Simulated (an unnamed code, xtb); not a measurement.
# Two isomers of C6H7OS+

Structure I: `CSc1cc[o+]cc1`, a singlet. Structure II: `COc1cc[s+]cc1`, a singlet. Both are isolated ions in the gas phase, relaxed with r2SCAN-D4/def2-SVP; the shapes shown needn't be the lowest conformers.

I (Å):

```json
{"atom": "C", "x (Å)": "-2.5509", "y (Å)": "0.5100", "z (Å)": "-3.0051"}
{"atom": "C", "x (Å)": "-1.4536", "y (Å)": "-0.9003", "z (Å)": "-0.8685"}
{"atom": "C", "x (Å)": "-1.3917", "y (Å)": "-1.9133", "z (Å)": "0.1337"}
{"atom": "C", "x (Å)": "-0.3151", "y (Å)": "-1.9633", "z (Å)": "0.9695"}
{"atom": "C", "x (Å)": "0.6699", "y (Å)": "-0.1264", "z (Å)": "-0.0440"}
{"atom": "C", "x (Å)": "-0.3626", "y (Å)": "0.0114", "z (Å)": "-0.9302"}
{"atom": "O", "x (Å)": "0.6933", "y (Å)": "-1.0867", "z (Å)": "0.8800"}
{"atom": "S", "x (Å)": "-2.8236", "y (Å)": "-0.8837", "z (Å)": "-1.8878"}
{"atom": "H", "x (Å)": "-3.4331", "y (Å)": "0.5180", "z (Å)": "-3.6602"}
{"atom": "H", "x (Å)": "-1.6523", "y (Å)": "0.3544", "z (Å)": "-3.6189"}
{"atom": "H", "x (Å)": "-2.5094", "y (Å)": "1.4585", "z (Å)": "-2.4510"}
{"atom": "H", "x (Å)": "-2.1890", "y (Å)": "-2.6524", "z (Å)": "0.2479"}
{"atom": "H", "x (Å)": "-0.1630", "y (Å)": "-2.6917", "z (Å)": "1.7687"}
{"atom": "H", "x (Å)": "1.5541", "y (Å)": "0.5137", "z (Å)": "-0.0008"}
{"atom": "H", "x (Å)": "-0.3146", "y (Å)": "0.8210", "z (Å)": "-1.6597"}
```

II (Å):

```yaml
atoms:
  - { symbol: C, position_ang: [-2.4065, 0.3355, -2.8718] }
  - { symbol: C, position_ang: [-1.3672, -0.7939, -1.0261] }
  - { symbol: C, position_ang: [-1.3823, -1.9539, -0.2007] }
  - { symbol: C, position_ang: [-0.4979, -2.1587, 0.8233] }
  - { symbol: C, position_ang: [0.5439, 0.1887, 0.1539] }
  - { symbol: C, position_ang: [-0.4128, 0.2414, -0.8315] }
  - { symbol: O, position_ang: [-2.2872, -0.7680, -1.9555] }
  - { symbol: S, position_ang: [0.7464, -1.0776, 1.2720] }
  - { symbol: H, position_ang: [-3.2505, 0.0813, -3.5208] }
  - { symbol: H, position_ang: [-1.4884, 0.4324, -3.4701] }
  - { symbol: H, position_ang: [-2.6217, 1.2635, -2.3216] }
  - { symbol: H, position_ang: [-2.1466, -2.7079, -0.4113] }
  - { symbol: H, position_ang: [-0.5386, -3.0637, 1.4390] }
  - { symbol: H, position_ang: [1.2667, 1.0025, 0.2796] }
  - { symbol: H, position_ang: [-0.4217, 1.1214, -1.4784] }
```

Problem. Estimate which is lower in electronic energy at CCSD(T)/def2-SVP + ΔMP2/def2-TZVPP, and by roughly how much.

Solution. The CCSD(T)/def2-SVP + ΔMP2/def2-TZVPP calculation puts structure II lower, by 2.2 kcal/mol.

How the difference moves with the method:

| level | geometry | E(II) − E(I) (kcal/mol) | departure from the last row (kcal/mol) | job, with rough time for the two |
| --- | --- | --- | --- | --- |
| GFN2-xTB | GFN2-xTB | +2.5 | +4.8 | optimisation |
| HF/STO-3G | GFN2-xTB | +2.1 | +4.3 | single point, 0.98 s |
| r2SCAN-D4/def2-SVP//GFN2-xTB | GFN2-xTB | −0.4 | +1.9 | single point, 6.3 s |
| r2SCAN-D4/def2-SVP | r2SCAN-D4/def2-SVP | −0.3 | +2.0 | optimisation, 41 s |
| HF/def2-SVP | r2SCAN-D4/def2-SVP | −0.3 | +2.0 | part of the CCSD(T) run |
| MP2/def2-SVP | r2SCAN-D4/def2-SVP | −2.2 | +0.1 | part of the CCSD(T) run |
| CCSD(T)/def2-SVP | r2SCAN-D4/def2-SVP | −1.4 | +0.9 | single point |
| CCSD(T)/def2-SVP + ΔMP2/def2-TZVPP | r2SCAN-D4/def2-SVP | −2.2 |  | single point, 3 min |

As drawn, II has 2 C–O, 2 C∷S in place of 2 C–S, 2 C∷O (∷ is an aromatic bond).

GFN2-xTB, HF/STO-3G put the two in the other order. r2SCAN-D4/def2-SVP//GFN2-xTB, r2SCAN-D4/def2-SVP, HF/def2-SVP find them nearly level. The largest departure from CCSD(T)/def2-SVP + ΔMP2/def2-TZVPP is that of GFN2-xTB, 4.8 kcal/mol. The last row adds to CCSD(T) the change of the MP2 difference between the two basis sets, here −0.9 kcal/mol.

With thermal terms from frequencies at re-optimised GFN2-xTB minima (ideal gas, soft modes damped towards free rotors, one conformer each, 298.15 K, 1 atm): on the last row, ΔE + ΔZPE = −2.2, ΔH = −2.2, ΔG = −2.0 kcal/mol.

The correlated steps freeze 12 core orbitals. Run with the unnamed code, xtb 6.7.1; the last row on 2 threads of Intel(R) Xeon(R) Processor @ 2.70GHz on a shared host.
